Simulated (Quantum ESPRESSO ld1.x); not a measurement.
The protactinium ion Pa36+, 55 electrons, occupied as [Kr] 4d10 4f9.

All-electron calculation, scalar-relativistic Kohn-Sham, LDA (Slater exchange, VWN5 correlation), spin-polarised, spherical densities, point nucleus; open shells are filled with parallel spins first. Program: ld1.x of Quantum ESPRESSO 7.5.

Energy parts (hartree):
part                      energy
total                 -26501.502
kinetic                31163.251
electron-nucleus      -64417.447
Hartree                 7150.600
exchange-correlation    -397.906

Orbitals (lengths in bohr, moments of r in powers of bohr; <r^-3> diverges for s and p1/2; r(90%) holds 90 % of the orbital's charge):
orbital,occ.,eigenvalue (hartree),<r^2>,<1/r>,<r^-3>,r(90%)
1s down,1,-4199.05,0.0002697,120.6,-,0.0256
1s up,1,-4199.04,0.0002697,120.6,-,0.0256
2s up,1,-820.077,0.004036,28.39,-,0.0909
2s down,1,-820.061,0.004035,28.40,-,0.0909
2p up,3,-691.535,0.003590,23.82,45380,0.0885
2p down,3,-691.521,0.003590,23.82,45380,0.0885
3s up,1,-240.719,0.02574,10.50,-,0.220
3s down,1,-240.462,0.02571,10.50,-,0.220
3p up,3,-204.897,0.02745,9.208,11020,0.230
3p down,3,-204.629,0.02741,9.216,11050,0.230
3d up,5,-173.515,0.02278,8.556,1238,0.216
3d down,5,-173.302,0.02274,8.563,1241,0.216
4s up,1,-92.6206,0.1134,4.716,-,0.452
4s down,1,-92.2604,0.1136,4.710,-,0.452
4p up,3,-80.4511,0.1292,4.199,3138,0.485
4p down,3,-80.1144,0.1295,4.192,3126,0.486
4d up,5,-68.3205,0.1353,3.851,332.2,0.504
4d down,5,-67.9889,0.1357,3.843,330.5,0.505
4f up,7,-55.9091,0.1222,3.569,78.45,0.494
4f down,2,-55.5314,0.1229,3.562,78.17,0.495
5s up,0,-47.4687,0.3822,2.472,-,0.814
5s down,0,-47.3015,0.3838,2.466,-,0.816
5p up,0,-42.6144,0.4374,2.254,1145,0.872
5p down,0,-42.4661,0.4395,2.247,1137,0.875

The highest occupied level is 4f down at -1511.1 eV. Spin moment in Bohr magnetons: 5. The density falls to 0.001 e/bohr^3 at r = 1.04 bohr.

The run behind this took 0.93 s on one thread (processor not recorded).
